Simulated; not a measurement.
Sm+, configuration [Xe] 4f6 6s1 (the NIST ground configuration). Method: scalar-relativistic Kohn-Sham, BLYP, spin-polarised, spherical densities, point nucleus; open shells are filled with parallel spins first (spin-orbit coupling, left out, can overturn this in heavy ions); computed with a radial shooting solver on a logarithmic mesh with Libxc functionals.

Unscreened Slater integrals over Kohn-Sham orbitals (cm^-1). They are taken over the spin-up orbitals.

integral,value
"F0(6s,6s)",51453
"F0(6s,4f)",66451
"G3(6s,4f)",2906.8
"F0(6s,5p)",63667
"G1(6s,5p)",5096.7
"F0(6s,5s)",64717
"G0(6s,5s)",2702.8
"F0(4f,4f)",210460
"F2(4f,4f)",96548
"F4(4f,4f)",59930
"F6(4f,4f)",42938
"F0(4f,5p)",141240
"F2(4f,5p)",50937
"G2(4f,5p)",29519
"G4(4f,5p)",22109
"F0(4f,5s)",159170
"G3(4f,5s)",33297
"F0(5p,5p)",119940
"F2(5p,5p)",64305
"F0(5p,5s)",128910
"G1(5p,5s)",85700
"F0(5s,5s)",140780

Derived for the open shells (J is the average intra-shell exchange parameter used in DFT+U). 4f: F4/F2 = 0.621, F6/F2 = 0.445, J = (286 F2 + 195 F4 + 250 F6)/6435 = 7775 cm^-1.

The run behind this took 0.31 s on one thread (processor not recorded).
